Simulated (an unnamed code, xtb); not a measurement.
**Relaxing a trial structure of CClF2Si+**

The starting geometry of this gas-phase singlet has its atoms placed at random.

```xyz
5

C    -1.4825   -0.1027   -0.6907
Cl    0.1008    0.8659   -0.9555
F     0.0927   -0.1137    0.0086
F     1.6105   -1.0276    0.7301
Si    1.8213    0.3334    0.0224
```

Task: One run relaxed it with r2SCAN-D4/def2-SVP. What is a likely outcome?

Result: It loosens into F2Si + CCl, which stay close as a complex (formulas without charges). Distances that change by over a tenth: C1–Cl2 (1.87 → 1.60 Å). Contacts that open: Cl2–F3 (1.37 → 2.66 Å), Cl2–Si5 (2.05 → 4.44 Å).

The energy falls by 15.53 eV over 32 steps:

```json
{"step": "1", "E − E(last) (eV)": "15.525"}
{"step": "4", "E − E(last) (eV)": "4.132"}
{"step": "8", "E − E(last) (eV)": "0.372"}
{"step": "11", "E − E(last) (eV)": "0.237"}
{"step": "15", "E − E(last) (eV)": "0.162"}
{"step": "18", "E − E(last) (eV)": "0.058"}
{"step": "22", "E − E(last) (eV)": "0.011"}
{"step": "25", "E − E(last) (eV)": "0.002"}
{"step": "29", "E − E(last) (eV)": "0.000"}
{"step": "32", "E − E(last) (eV)": "0.000"}
```

Final geometry (Å):

```xyz
5

C    -0.6851   -0.2482   -0.9849
Cl   -1.4243    0.9801   -1.6934
F     0.6467    0.6266   -0.0636
F     1.6237   -1.4794    0.8535
Si    1.9820    0.0762    1.0032
```

From the same start GFN2-xTB ends elsewhere, in pieces: CClF + FSi.

From so rough a start the end depends on the optimiser's path, so another program may land elsewhere. The end wasn't checked by frequencies. Run with the unnamed code, 47 s on 1 thread of Intel(R) Xeon(R) 6975P-C (Granite Rapids) (shared host).
